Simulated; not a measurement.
Results of a calculation; reference values are marked as such.
Problem. Species: Es VII. Configuration: [Rn] 5f7 (the NIST ground configuration). Level of theory: Dirac Kohn-Sham, RPBE, spin-unpolarised, spherical densities, finite nucleus; open shells fill j = l - 1/2 first; Fermi nuclear charge, rms radius 5.85 fm (estimated from 0.836 A^(1/3) + 0.57 fm) (a radial shooting solver on a logarithmic mesh with Libxc functionals). Some entries of the table are withheld. Estimate them.

| orbital | occ. | eigenvalue (eV) | <1/r> (bohr^-1) |
|---|---|---|---|
| 1s1/2 | 2 | -138677.4 | 140.6 |
| 2s1/2 | 2 | -26721.07 | 36.19 |
| 2p1/2 | 2 | -25872.11 | (1) |
| 2p3/2 | 4 | -20323.81 | (2) |
| 3s1/2 | 2 | -6965.306 | 13.04 |
| 3p1/2 | 2 | -6568.903 | 12.97 |
| 3p3/2 | 4 | -5266.117 | 9.940 |
| 3d3/2 | 4 | -4640.755 | 9.844 |
| 3d5/2 | 6 | -4388.498 | 9.283 |
| 4s1/2 | 2 | -1912.064 | 5.599 |
| 4p1/2 | 2 | -1727.608 | 5.494 |
| 4p3/2 | 4 | -1375.456 | 4.457 |
| 4d3/2 | 4 | -1083.594 | 4.283 |
| 4d5/2 | 6 | -1020.703 | 4.086 |
| 4f5/2 | 6 | -636.3082 | 3.845 |
| 4f7/2 | 8 | -618.9440 | 3.771 |
| 5s1/2 | 2 | -504.0056 | 2.540 |
| 5p1/2 | 2 | -428.0437 | 2.431 |
| 5p3/2 | 4 | -337.1539 | 2.038 |
| 5d3/2 | 4 | (3) | (4) |
| 5d5/2 | 6 | (5) | (6) |
| 6s1/2 | 2 | (7) | (8) |
| 6p1/2 | 2 | -110.9587 | 1.019 |
| 6p3/2 | 4 | -92.9479 | 0.8668 |
| 5f5/2 | 6 | -87.0589 | 1.324 |
| 5f7/2 | 1 | -84.8128 | 1.296 |
| 6d3/2 | 0 | -62.0556 | 0.6928 |
| 6d5/2 | 0 | -60.0250 | 0.6683 |
| 7s1/2 | 0 | -54.9956 | 0.5277 |
| 7p1/2 | 0 | -47.2072 | (9) |
| 7p3/2 | 0 | -42.4764 | (10) |
| 6f5/2 | 0 | -33.7661 | 0.4439 |
| 6f7/2 | 0 | -33.4955 | 0.4404 |

Solution. 
(1) 2p1/2 <1/r> (bohr^-1): 36.24
(2) 2p3/2 <1/r> (bohr^-1): 24.82
(3) 5d3/2 eigenvalue (eV): -225.2345
(4) 5d3/2 <1/r> (bohr^-1): 1.827
(5) 5d5/2 eigenvalue (eV): -211.5229
(6) 5d5/2 <1/r> (bohr^-1): 1.751
(7) 6s1/2 eigenvalue (eV): -135.6469
(8) 6s1/2 <1/r> (bohr^-1): 1.116
(9) 7p1/2 <1/r> (bohr^-1): 0.4815
(10) 7p3/2 <1/r> (bohr^-1): 0.4360

The calculation behind this took 0.2 s of wall time on one thread (processor not recorded).
